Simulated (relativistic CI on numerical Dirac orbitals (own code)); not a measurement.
No56+: q coefficients and field-shift factors

Method of calculation: Dirac-Coulomb-Breit CI, KLI orbitals optimised for each configuration, derivatives by finite differences, unscaled Slater integrals, QED left out (own radial code, finite nucleus).

CI space (outside the closed core [Ar] 3d10): 4s2 4p6 4d10, 4s2 4p6 4d9 4f, 4s2 4p5 4d10 4f, 4s 4p6 4d10 4f, 4s2 4p6 4d9 5s, 4s2 4p6 4d9 5p. Double excitations out of closed p, d and f shells are left out; levels of such configurations are missing from the list, as are those of other unlisted configurations, and high levels can miss mixing partners.

With x = (α/α₀)² − 1 an excitation energy changes as ω = ω₀ + qx; K = 2q/ω₀ is the relative enhancement. Terms are leading LS components, so labels can repeat. The field-shift factor is F = δν/δ⟨r²⟩ for the transition from the lowest level.

Lowest level 4s2 4p6 4d10 1S_0.

```
               Level  ω₀ (cm⁻¹)   q (cm⁻¹)       K  F (GHz/fm²)
4s2 4p6 4d9 4f 3P°_0    2640320      22840  0.0173          212
4s2 4p6 4d9 4f 3P°_1    2686800      32220   0.024          215
4s2 4p6 4d9 4f 3H°_5    2730113      17250  0.0126          215
4s2 4p6 4d9 4f 3D°_2    2743030      24230  0.0177          215
4s2 4p6 4d9 4f 3F°_3    2778256      22380  0.0161          215
4s2 4p6 4d9 4f 3G°_4    2785540      19870  0.0143          216
4s2 4p6 4d9 4f 3H°_6    2931117     229200   0.156          253
4s2 4p6 4d9 4f 1D°_2    2945592     233900   0.159          254
4s2 4p6 4d9 4f 3F°_4    2997723     232600   0.155          254
4s2 4p6 4d9 4f 3G°_5    3020076     231400   0.153          257
4s2 4p6 4d9 4f 3D°_3    3029164     232300   0.153          257
4s2 4p6 4d9 4f 3D°_1    3139618     345700    0.22          272
4s2 4p6 4d9 4f 3H°_4    3462746     788200   0.455          327
4s2 4p6 4d9 4f 3F°_2    3491878     794000   0.455          327
4s2 4p6 4d9 4f 3G°_3    3558234     793600   0.446          331
4s2 4p6 4d9 4f 3P°_2    3668221      1e+06   0.545          365
4s2 4p6 4d9 4f 3H°_5    3708387  1.002e+06    0.54          367
4s2 4p6 4d9 4f 3F°_3    3746996  1.005e+06   0.536          367
4s2 4p6 4d9 4f 3G°_4    3760311  1.005e+06   0.535          369
4s2 4p6 4d9 4f 1P°_1    3892194     687300   0.353          332
4s2 4p5 4d10 4f 3D_1    5958574     981100   0.329          490
4s2 4p5 4d10 4f 3G_4    6017650     980700   0.326          492
4s2 4p5 4d10 4f 3D_2    6025848     993500    0.33          494
```

At this charge energies of transitions that change n are usually good to better than 1 %, and those within a shell (Δn = 0) to a few per cent.
